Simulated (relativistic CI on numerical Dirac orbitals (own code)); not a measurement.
# One change at a time: Rg⁴²⁺

Base calculation: Dirac-Coulomb-Breit CI, separate exchange-only KLI orbitals for each configuration, QED by a radiative potential, unscaled Slater integrals.

Configuration list (outside the closed core [Kr] 4d10 4f14): 5s²5p⁶5d, 5s²5p⁶5f, 5s²5p⁵5d², 5s²5p⁶5g, 5s²5p⁵5d5f, 5s²5p⁶6s, 5s5p⁶5d², 5s²5p⁵5d5g, 5s²5p⁶6p, 5s5p⁶5d5f, 5s²5p⁶6d, 5s²5p⁵5d6s, 5p⁶5d³, 5p⁵5d⁴, 5p⁵5d³5f. Double excitations out of closed p, d and f shells are left out; levels of such configurations are missing from the list, as are those of other unlisted configurations, and high levels can miss mixing partners. These lack a partner that the ground configuration has and come out too high: 5s²5p⁵5d5g, 5s²5p⁵5d6s.

Variants: (1) valence Slater integrals scaled by 0.9; (2) non-relativistic limit. Shifts of the energy above 5s²5p⁶5d ²D3/2, in eV, for the lowest level and the first level of each name with at least 55 % of one term (blank where a level changes its place among those of its configuration and J or its character, or is not in the variant):

| Level | Base | Δ(1) | Δ(2) |
| --- | --- | --- | --- |
| 5s²5p⁶5d ²D3/2 | 0.000 | 0.000 | 0.000 |
| 5s²5p⁶5d ²D5/2 | 39.629 | +0.007 | -39.629 |
| 5s²5p⁵5d² ⁴D°1/2 | 161.731 | +0.581 | -18.952 |
| 5s²5p⁵5d² ⁴G°9/2 | 200.012 | +0.568 | -53.170 |
| 5s²5p⁵5d² ²H°11/2 | 203.860 | +0.207 |  |
| 5s²5p⁵5d² ²G°9/2 | 210.860 | -0.515 |  |
| 5s²5p⁵5d² ²F°5/2 | 218.244 | -0.492 |  |
| 5s²5p⁵5d² ²P°1/2 | 228.175 | -2.309 | -74.194 |
| 5s²5p⁵5d² ⁴G°11/2 | 239.413 | +0.565 |  |
| 5s²5p⁶5f ²F°5/2 | 257.744 | -1.520 | -39.536 |
| 5s²5p⁶5f ²F°7/2 | 269.864 | -1.332 | -51.656 |
| 5s²5p⁶6s ²S1/2 | 335.040 | -0.230 |  |
| 5s²5p⁶6p ²P°1/2 | 389.801 | -0.065 |  |
| 5s²5p⁵5d5f ⁴G5/2 | 399.805 | +1.565 | -54.579 |

At this charge energies of transitions that change n are usually good to better than 1 %, and those within a shell (Δn = 0) to a few per cent.

Ionisation energy from the two ground configurations alone: base 1561.88 eV.

LS names give the leading component of a level, which can be under half, so a name can repeat, a term be missing and a line seem to break the LS rules.

Cost: 3 timed runs behind this needed 1.6 to 2.2 s of wall time each, on one thread of Arm Neoverse V1. The hosts were shared with other jobs.
